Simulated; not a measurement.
Results of a calculation; reference values are marked as such.
The bohrium ion Bh+, 106 electrons, occupied as [Rn] 5f14 6d4 7s2 (the NIST ground configuration). Code: a radial shooting solver on a logarithmic mesh with Libxc functionals. Model: scalar-relativistic Kohn-Sham, XLYP, spin-polarised, spherical densities, finite nucleus; open shells are filled with parallel spins first (spin-orbit coupling, left out, can overturn this in heavy ions); Fermi nuclear charge, rms radius 5.97 fm (estimated from 0.836 A^(1/3) + 0.57 fm).

Unscreened Slater integrals over Kohn-Sham orbitals (eV). They are taken over the spin-up orbitals.

\begin{tabular}{lr}
integral & value \\ \hline
F0(6d,6d) & 12.110 \\
F2(6d,6d) & 6.3759 \\
F4(6d,6d) & 4.2284 \\
F0(6d,7s) & 10.203 \\
G2(6d,7s) & 3.8502 \\
F0(6d,5f) & 15.295 \\
F2(6d,5f) & 4.3835 \\
F4(6d,5f) & 2.1634 \\
G1(6d,5f) & 1.7043 \\
G3(6d,5f) & 1.4357 \\
G5(6d,5f) & 1.1294 \\
F0(6d,6p) & 14.209 \\
F2(6d,6p) & 6.7224 \\
G1(6d,6p) & 7.3552 \\
G3(6d,6p) & 4.6087 \\
F0(7s,7s) & 9.1909 \\
F0(7s,5f) & 11.712 \\
G3(7s,5f) & 0.53861 \\
F0(7s,6p) & 11.167 \\
G1(7s,6p) & 1.2878 \\
F0(5f,5f) & 29.604 \\
F2(5f,5f) & 14.937 \\
F4(5f,5f) & 9.8812 \\
F6(5f,5f) & 7.3101 \\
F0(5f,6p) & 21.474 \\
F2(5f,6p) & 8.8191 \\
G2(5f,6p) & 4.7245 \\
G4(5f,6p) & 3.6537 \\
F0(6p,6p) & 18.402 \\
F2(6p,6p) & 10.080 \\
\end{tabular}

Derived for the open shells (J is the average intra-shell exchange parameter used in DFT+U). 6d: Racah B = F2/49 - 5 F4/441 = 0.08218 eV, C = 35 F4/441 = 0.3356 eV, C/B = 4.08, F4/F2 = 0.663, J = (F2 + F4)/14 = 0.7575 eV.

The run behind this took 0.47 s on one thread of Arm Neoverse N1. The host was shared with other jobs, which can slow a run.
